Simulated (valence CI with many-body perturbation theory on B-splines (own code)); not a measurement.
Which ion has this spectrum?

A relativistic CI+MBPT calculation for an atom or ion with 50 electrons gives these levels (cm⁻¹):

| J | Parity | E | g |
| --- | --- | --- | --- |
| 4 | even | 0 | 0.80 |
| 2 | even | 63739 | 0.84 |
| 0 | even | 210748 |  |
| 5 | even | 428112 | 0.95 |
| 4 | even | 462233 | 0.93 |
| 1 | even | 481098 | 0.29 |
| 6 | even | 488130 | 0.96 |
| 7 | even | 493004 | 0.97 |
| 8 | even | 496251 | 0.98 |
| 3 | even | 497633 | 0.92 |
| 2 | even | 502735 | 0.79 |
| 3 | even | 512386 | 1.07 |
| 2 | even | 530630 | 1.25 |
| 5 | even | 553243 | 1.03 |

The energies are calculated, and their last digits are not significant.

Task: Which is it?
A. Mc65+
B. Og68+
C. Ts67+
D. Lv66+

Result: B. Og68+, ground level (4f5/2^4) J=4.

Time and hardware: the calculation behind this took 82 s (wall time) on one thread of Intel Xeon at 2.3 GHz. The host was shared with other jobs.
